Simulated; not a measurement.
U LXXXII, configuration [Ne] 3s1.

All-electron calculation, scalar-relativistic Kohn-Sham, LDA (Slater exchange, VWN5 correlation), spin-polarised, spherical densities, finite nucleus; open shells are filled with parallel spins first (spin-orbit coupling, left out, can overturn this in heavy ions); Fermi nuclear charge, rms radius 5.8571 fm. Program: a radial shooting solver on a logarithmic mesh with Libxc functionals.

Energy parts (Ry):
| part | energy |
|---|---|
| total | -37053.4747 |
| kinetic | 46006.0151 |
| electron-nucleus | -85014.3609 |
| Hartree | 2303.9086 |
| exchange-correlation | -349.0375 |

Orbitals (lengths in bohr, moments of r in powers of bohr):
orbital,occ.,eigenvalue (Ry),<r>
1s up,1,-9119.528,0.01366
1s down,1,-9118.978,0.01366
2s up,1,-2165.706,0.05666
2s down,1,-2165.188,0.05665
2p up,3,-1900.881,0.05251
2p down,3,-1900.396,0.05250
3s up,1,-891.8134,0.1368
3s down,0,-888.8276,0.1368
3p up,0,-815.1832,0.1375
3p down,0,-812.2694,0.1375
4s up,0,-478.9220,0.2538
4s down,0,-477.5627,0.2544

The highest occupied level is 3s up at -12133.7 eV. The spin density at the nucleus is 121650 e/bohr^3 (1s 347, 2s -70, 3s 121373). Spin moment in Bohr magnetons: 1. For comparison, the ionisation energy in NIST's Atomic Spectra Database is 12160 eV (theoretical). In exact Kohn-Sham theory the highest level is minus the ionisation energy; the functional's error, spin-orbit coupling or QED terms that a run lacks, the filling of open shells and the uncertainty of a tabulated value can all part the two.

Time and hardware: the calculation behind this took 0.1 s on one thread (processor not recorded).
